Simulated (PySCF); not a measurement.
PySCF job for C₂H₁₂OSi₃, SMILES CO[Si@H](C[SiH3])[SiH3], r2SCAN/def2-TZVP. Geometry: B3LYP-D3(BJ)/def2-SVP. The structure was generated by enumeration; whether it is a known compound was not checked. Other conformers were not sampled.

```python
import numpy as np
from pyscf import gto, scf, dft, lo
from pyscf.data import radii

mol = gto.M(
    atom='''
    C    -1.81690232   -2.38920417    0.90221716
    O    -1.70421252   -1.00583621    0.66246840
    Si   -0.50602973   -0.30679623   -0.27739175
    Si   -1.03304176    1.97850554   -0.35005054
    C     1.20550937   -0.60929339    0.45668246
    Si    2.62438587    0.33182715   -0.35883596
    H    -2.74592719   -2.57816907    1.46271478
    H    -0.97189704   -2.77569304    1.50316139
    H    -1.86026519   -2.97062335   -0.03887143
    H    -0.53137600   -0.91092507   -1.64953420
    H    -2.45904227    2.17969647   -0.74094231
    H    -0.80332910    2.60154200    0.98805905
    H    -0.16290015    2.67313961   -1.34630409
    H     1.42955780   -1.68985489    0.40798523
    H     1.17754694   -0.33214904    1.52541855
    H     2.64368034    0.07820666   -1.82972351
    H     2.45252375    1.79763922   -0.13889605
    H     3.93908498   -0.08464488    0.21168294
    ''',
    basis='def2-TZVP',
    charge=0,
    spin=0,
    max_memory=1600,
    verbose=4,
)
mf = dft.RKS(mol, xc='r2scan').density_fit(auxbasis='def2-universal-jkfit')
mf.grids.level = 4
mf.conv_tol = 1e-10
mf.max_cycle = 100
mf.kernel()
mf.analyze()

# [left out here: the lines that compute and print the populations, bond orders and multipoles]
```

Log of the run:

```
PySCF version 2.14.0

[INPUT] verbose = 4
[INPUT] num. atoms = 18
[INPUT] num. electrons = 74
[INPUT] charge = 0
[INPUT] spin (= nelec alpha-beta = 2S) = 0
[INPUT] symmetry False subgroup None
[INPUT] Mole.unit = angstrom
[INPUT] Symbol           X                Y                Z      unit          X                Y                Z       unit  Magmom
[INPUT]  1 C     -1.816902320000  -2.389204170000   0.902217160000 AA   -3.433447779887  -4.514941536969   1.704943337283 Bohr   0.0
[INPUT]  2 O     -1.704212520000  -1.005836210000   0.662468400000 AA   -3.220494920855  -1.900754963071   1.251883842179 Bohr   0.0
[INPUT]  3 Si    -0.506029730000  -0.306796230000  -0.277391750000 AA   -0.956257600588  -0.579760850749  -0.524194436714 Bohr   0.0
[INPUT]  4 Si    -1.033041760000   1.978505540000  -0.350050540000 AA   -1.952166001639   3.738833606535  -0.661499650356 Bohr   0.0
[INPUT]  5 C      1.205509370000  -0.609293390000   0.456682460000 AA    2.278082549897  -1.151397636608   0.863004775293 Bohr   0.0
[INPUT]  6 Si     2.624385870000   0.331827150000  -0.358835960000 AA    4.959370539478   0.627062434195  -0.678101688045 Bohr   0.0
[INPUT]  7 H     -2.745927190000  -2.578169070000   1.462714780000 AA   -5.189050347097  -4.872033445125   2.764130332553 Bohr   0.0
[INPUT]  8 H     -0.971897040000  -2.775693040000   1.503161390000 AA   -1.836619226875  -5.245299651461   2.840563348121 Bohr   0.0
[INPUT]  9 H     -1.860265190000  -2.970623350000  -0.038871430000 AA   -3.515391728162  -5.613664550738  -0.073456356770 Bohr   0.0
[INPUT] 10 H     -0.531376000000  -0.910925070000  -1.649534200000 AA   -1.004155109167  -1.721398902300  -3.117167871104 Bohr   0.0
[INPUT] 11 H     -2.459042270000   2.179696470000  -0.740942310000 AA   -4.646916419029   4.119029362981  -1.400178040003 Bohr   0.0
[INPUT] 12 H     -0.803329100000   2.601542000000   0.988059050000 AA   -1.518071986893   4.916201881553   1.867160999398 Bohr   0.0
[INPUT] 13 H     -0.162900150000   2.673139610000  -1.346304090000 AA   -0.307836669151   5.051501755627  -2.544146010482 Bohr   0.0
[INPUT] 14 H      1.429557800000  -1.689854890000   0.407985230000 AA    2.701472721236  -3.193362932357   0.770980347568 Bohr   0.0
[INPUT] 15 H      1.177546940000  -0.332149040000   1.525418550000 AA    2.225241215420  -0.627670718137   2.882623284831 Bohr   0.0
[INPUT] 16 H      2.643680340000   0.078206660000  -1.829723510000 AA    4.995831803497   0.147789168517  -3.457676317578 Bohr   0.0
[INPUT] 17 H      2.452523750000   1.797639220000  -0.138896050000 AA    4.634598201491   3.397045796577  -0.262475494284 Bohr   0.0
[INPUT] 18 H      3.939084980000  -0.084644880000   0.211682940000 AA    7.443791793588  -0.159955641047   0.400022781843 Bohr   0.0

nuclear repulsion = 443.228709062897
number of shells = 120
number of NR pGTOs = 423
number of NR cGTOs = 276
basis = def2-TZVP
ecp = {}


[settings echo left out]
init E= -1026.94303251951
  HOMO = -0.3072017601353  LUMO = -0.0745400202238973  gap/eV = 6.33105
cycle= 1 E= -1026.95582825416  delta_E= -0.0128  |g|= 0.807  |ddm|= 3.02
  HOMO = -0.0938380302258487  LUMO = -0.000933710459520842  gap/eV = 2.52806
cycle= 2 E= -1026.56073450522  delta_E= 0.395  |g|= 1.59  |ddm|= 2.06
  HOMO = -0.25152999304956  LUMO = -0.0230569577182161  gap/eV = 6.21707
cycle= 3 E= -1027.07268734407  delta_E= -0.512  |g|= 0.204  |ddm|= 1.73
  HOMO = -0.251188721348108  LUMO = -0.0266966719663651  gap/eV = 6.10874
cycle= 4 E= -1027.07984267658  delta_E= -0.00716  |g|= 0.0974  |ddm|= 0.186
  HOMO = -0.249109668455531  LUMO = -0.0262595702214565  gap/eV = 6.06406
cycle= 5 E= -1027.08214705537  delta_E= -0.0023  |g|= 0.0202  |ddm|= 0.0786
  HOMO = -0.250709502561615  LUMO = -0.0265367324569636  gap/eV = 6.10005
cycle= 6 E= -1027.08227298676  delta_E= -0.000126  |g|= 0.0053  |ddm|= 0.0231
  HOMO = -0.250517747917259  LUMO = -0.0262563524208907  gap/eV = 6.10246
cycle= 7 E= -1027.0822810717  delta_E= -8.08e-06  |g|= 0.00129  |ddm|= 0.0055
  HOMO = -0.250620962096464  LUMO = -0.026314076140808  gap/eV = 6.10370
cycle= 8 E= -1027.0822814752  delta_E= -4.04e-07  |g|= 0.000383  |ddm|= 0.00129
  HOMO = -0.250628790905002  LUMO = -0.0262921152538597  gap/eV = 6.10451
cycle= 9 E= -1027.08228151416  delta_E= -3.9e-08  |g|= 9.45e-05  |ddm|= 0.000362
  HOMO = -0.250627852004702  LUMO = -0.0263000089798923  gap/eV = 6.10427
cycle= 10 E= -1027.08228151676  delta_E= -2.6e-09  |g|= 2.51e-05  |ddm|= 8.97e-05
  HOMO = -0.2506286632874  LUMO = -0.0263005005074645  gap/eV = 6.10428
cycle= 11 E= -1027.08228151692  delta_E= -1.69e-10  |g|= 5.32e-06  |ddm|= 2.25e-05
  HOMO = -0.25062783408735  LUMO = -0.0262997067022716  gap/eV = 6.10428
cycle= 12 E= -1027.08228151693  delta_E= -6.82e-12  |g|= 1.48e-06  |ddm|= 6.92e-06
  HOMO = -0.250628254611572  LUMO = -0.026300072505704  gap/eV = 6.10428
Extra cycle  E= -1027.08228151693  delta_E= 2.27e-13  |g|= 1.87e-06  |ddm|= 3.23e-06
converged SCF energy = -1027.08228151693
**** SCF Summaries ****
[...]
pop of  3 Si 4dx2-y2      0.00153
pop of  3 Si 4f-3         0.00057
pop of  3 Si 4f-2         0.00018
pop of  3 Si 4f-1         0.00097
pop of  3 Si 4f+0         0.00032
pop of  3 Si 4f+1         0.00021
pop of  3 Si 4f+2         0.00025
pop of  3 Si 4f+3         0.00064
pop of  4 C 1s            1.99991
pop of  4 C 2s            1.12324
pop of  4 C 3s            0.00100
pop of  4 C 4s            0.00335
pop of  4 C 5s            0.00027
pop of  4 C 2px           1.24569
pop of  4 C 2py           1.15278
pop of  4 C 2pz           1.16643
pop of  4 C 3px           0.00112
pop of  4 C 3py           0.00167
pop of  4 C 3pz           0.00157
pop of  4 C 4px           0.00166
pop of  4 C 4py           0.00067
pop of  4 C 4pz           0.00067
pop of  4 C 3dxy          0.00047
pop of  4 C 3dyz          0.00083
pop of  4 C 3dz^2         0.00054
pop of  4 C 3dxz          0.00078
pop of  4 C 3dx2-y2       0.00038
pop of  4 C 4dxy          0.00030
pop of  4 C 4dyz          0.00015
pop of  4 C 4dz^2         0.00052
pop of  4 C 4dxz          0.00017
pop of  4 C 4dx2-y2       0.00044
pop of  4 C 4f-3          0.00057
pop of  4 C 4f-2          0.00007
pop of  4 C 4f-1          0.00039
pop of  4 C 4f+0          0.00076
pop of  4 C 4f+1          0.00005
pop of  4 C 4f+2          0.00020
pop of  4 C 4f+3          0.00028
pop of  5 Si 1s           1.99998
pop of  5 Si 2s           1.99976
pop of  5 Si 3s           1.06723
pop of  5 Si 4s           0.00272
pop of  5 Si 5s           0.00015
pop of  5 Si 2px          1.99989
pop of  5 Si 2py          1.99989
pop of  5 Si 2pz          1.99989
pop of  5 Si 3px          0.77146
pop of  5 Si 3py          0.79979
pop of  5 Si 3pz          0.81359
pop of  5 Si 4px          0.00679
pop of  5 Si 4py          0.00800
pop of  5 Si 4pz          0.00804
pop of  5 Si 5px          0.00062
pop of  5 Si 5py          0.00045
pop of  5 Si 5pz          0.00040
pop of  5 Si 6px          0.00006
pop of  5 Si 6py          0.00004
pop of  5 Si 6pz          0.00004
pop of  5 Si 3dxy         0.00361
pop of  5 Si 3dyz         0.00249
pop of  5 Si 3dz^2        0.00818
pop of  5 Si 3dxz         0.00361
pop of  5 Si 3dx2-y2      0.00753
pop of  5 Si 4dxy         0.00078
pop of  5 Si 4dyz         0.00034
pop of  5 Si 4dz^2        0.00248
pop of  5 Si 4dxz         0.00112
pop of  5 Si 4dx2-y2      0.00281
pop of  5 Si 4f-3         0.00066
pop of  5 Si 4f-2         0.00006
pop of  5 Si 4f-1         0.00022
pop of  5 Si 4f+0         0.00082
pop of  5 Si 4f+1         0.00004
pop of  5 Si 4f+2         0.00013
pop of  5 Si 4f+3         0.00013
pop of  6 H 1s            0.86733
pop of  6 H 2s            0.00534
pop of  6 H 3s            0.00249
pop of  6 H 2px           0.00059
pop of  6 H 2py           0.00011
pop of  6 H 2pz           0.00028
pop of  7 H 1s            0.89327
pop of  7 H 2s            0.00431
pop of  7 H 3s            0.00238
pop of  7 H 2px           0.00056
pop of  7 H 2py           0.00024
pop of  7 H 2pz           0.00038
pop of  8 H 1s            0.89179
pop of  8 H 2s            0.00444
pop of  8 H 3s            0.00241
pop of  8 H 2px           0.00014
pop of  8 H 2py           0.00033
pop of  8 H 2pz           0.00070
pop of  9 H 1s            1.11779
pop of  9 H 2s            0.00339
pop of  9 H 3s            0.00122
pop of  9 H 2px           0.00019
pop of  9 H 2py           0.00084
pop of  9 H 2pz           0.00299
pop of  10 H 1s           1.05839
pop of  10 H 2s           0.00347
pop of  10 H 3s           0.00035
pop of  10 H 2px          0.00296
pop of  10 H 2py          0.00008
pop of  10 H 2pz          0.00022
pop of  11 H 1s           1.06397
pop of  11 H 2s           0.00320
pop of  11 H 3s           0.00042
pop of  11 H 2px          0.00008
pop of  11 H 2py          0.00060
pop of  11 H 2pz          0.00259
pop of  12 H 1s           1.06472
pop of  12 H 2s           0.00295
pop of  12 H 3s           0.00050
pop of  12 H 2px          0.00111
pop of  12 H 2py          0.00078
pop of  12 H 2pz          0.00147
pop of  13 H 1s           0.85483
pop of  13 H 2s           0.00373
pop of  13 H 3s           0.00217
pop of  13 H 2px          0.00029
pop of  13 H 2py          0.00052
pop of  13 H 2pz          0.00010
pop of  14 H 1s           0.85220
pop of  14 H 2s           0.00388
pop of  14 H 3s           0.00222
pop of  14 H 2px          0.00022
pop of  14 H 2py          0.00010
pop of  14 H 2pz          0.00055
pop of  15 H 1s           1.08898
pop of  15 H 2s           0.00308
pop of  15 H 3s           0.00056
pop of  15 H 2px          0.00003
pop of  15 H 2py          0.00013
pop of  15 H 2pz          0.00349
pop of  16 H 1s           1.08916
pop of  16 H 2s           0.00292
pop of  16 H 3s           0.00054
pop of  16 H 2px          0.00008
pop of  16 H 2py          0.00348
pop of  16 H 2pz          0.00010
pop of  17 H 1s           1.08432
pop of  17 H 2s           0.00330
pop of  17 H 3s           0.00053
pop of  17 H 2px          0.00266
pop of  17 H 2py          0.00033
pop of  17 H 2pz          0.00057
 [note: PySCF takes these on meta-Lowdin orbitals]
 ** Mulliken atomic charges  **
charge of    0C =     -0.11631
charge of    1O =     -0.60866
charge of    2Si =      0.78681
charge of    3Si =      0.17532
charge of    4C =     -0.70692
charge of    5Si =      0.48620
charge of    6H =      0.12386
charge of    7H =      0.09886
charge of    8H =      0.10020
charge of    9H =     -0.12642
charge of   10H =     -0.06546
charge of   11H =     -0.07086
charge of   12H =     -0.07154
charge of   13H =      0.13837
charge of   14H =      0.14083
charge of   15H =     -0.09626
charge of   16H =     -0.09628
charge of   17H =     -0.09172
Dipole moment(X, Y, Z, Debye):  0.33383, -1.61638,  0.60133
Mulliken charges [-0.1493 -0.3834  0.383   0.0624 -0.4609  0.2071  0.1162  0.0967  0.1014
 -0.051  -0.0289 -0.0282 -0.0254  0.1307  0.1393 -0.0338 -0.0328 -0.0431] spin [0. 0. 0. 0. 0. 0. 0. 0. 0. 0. 0. 0. 0. 0. 0. 0. 0. 0.]
lowdin charges [-0.3648  0.0459  0.0701  0.1514 -0.5217  0.2433  0.1092  0.1001  0.1022
 -0.0317 -0.0332 -0.0336 -0.0324  0.1529  0.1567 -0.0374 -0.0364 -0.0408] spin [0. 0. 0. 0. 0. 0. 0. 0. 0. 0. 0. 0. 0. 0. 0. 0. 0. 0.]
meta_lowdin charges [-0.1163 -0.6087  0.7868  0.1753 -0.7069  0.4862  0.1239  0.0989  0.1002
 -0.1264 -0.0655 -0.0709 -0.0715  0.1384  0.1408 -0.0963 -0.0963 -0.0917] spin [0. 0. 0. 0. 0. 0. 0. 0. 0. 0. 0. 0. 0. 0. 0. 0. 0. 0.]
IAO charges [-0.1991 -0.6373  0.8927  0.2621 -0.8672  0.6257  0.1543  0.1253  0.1267
 -0.1561 -0.0918 -0.0989 -0.1012  0.1655  0.1687 -0.1251 -0.1254 -0.1191] spin [0. 0. 0. 0. 0. 0. 0. 0. 0. 0. 0. 0. 0. 0. 0. 0. 0. 0.]
bond order C1-O2: Mayer 0.942, Wiberg (Lowdin) 1.541
bond order C1-Si3: Mayer 0.037, Wiberg (Lowdin) 0.197
bond order O2-Si3: Mayer 1.133, Wiberg (Lowdin) 1.506
bond order Si3-Si4: Mayer 0.948, Wiberg (Lowdin) 1.087
bond order Si3-C5: Mayer 0.940, Wiberg (Lowdin) 1.158
bond order Si3-Si6: Mayer 0.058, Wiberg (Lowdin) 0.187
bond order C5-Si6: Mayer 0.981, Wiberg (Lowdin) 1.218
bond order C1-H7: Mayer 0.974, Wiberg (Lowdin) 0.940
bond order C1-H8: Mayer 0.969, Wiberg (Lowdin) 0.939
bond order C1-H9: Mayer 0.970, Wiberg (Lowdin) 0.937
bond order Si3-H10: Mayer 0.913, Wiberg (Lowdin) 0.886
bond order Si4-H11: Mayer 0.947, Wiberg (Lowdin) 0.958
bond order Si4-H12: Mayer 0.935, Wiberg (Lowdin) 0.957
bond order Si4-H13: Mayer 0.936, Wiberg (Lowdin) 0.955
bond order C5-H14: Mayer 0.917, Wiberg (Lowdin) 0.832
bond order C5-H15: Mayer 0.915, Wiberg (Lowdin) 0.831
bond order Si6-H16: Mayer 0.950, Wiberg (Lowdin) 0.952
bond order Si6-H17: Mayer 0.947, Wiberg (Lowdin) 0.947
bond order Si6-H18: Mayer 0.949, Wiberg (Lowdin) 0.950
dipole / D [ 0.3338 -1.6164  0.6013] traceless quadrupole (Buckingham) / D A [[-3.9521  1.6599  1.3151]
 [ 1.6599  4.3634 -1.799 ]
 [ 1.3151 -1.799  -0.4113]]
ESP charges [-0.2239 -0.3099  0.4983 -0.0639 -0.4396  0.2105  0.134   0.0859  0.1032
 -0.1087 -0.0051 -0.0045 -0.0123  0.1582  0.1562 -0.0626 -0.0526 -0.063 ]
```

Self-consistency was reached.

Cost: roughly 3 core-minutes.
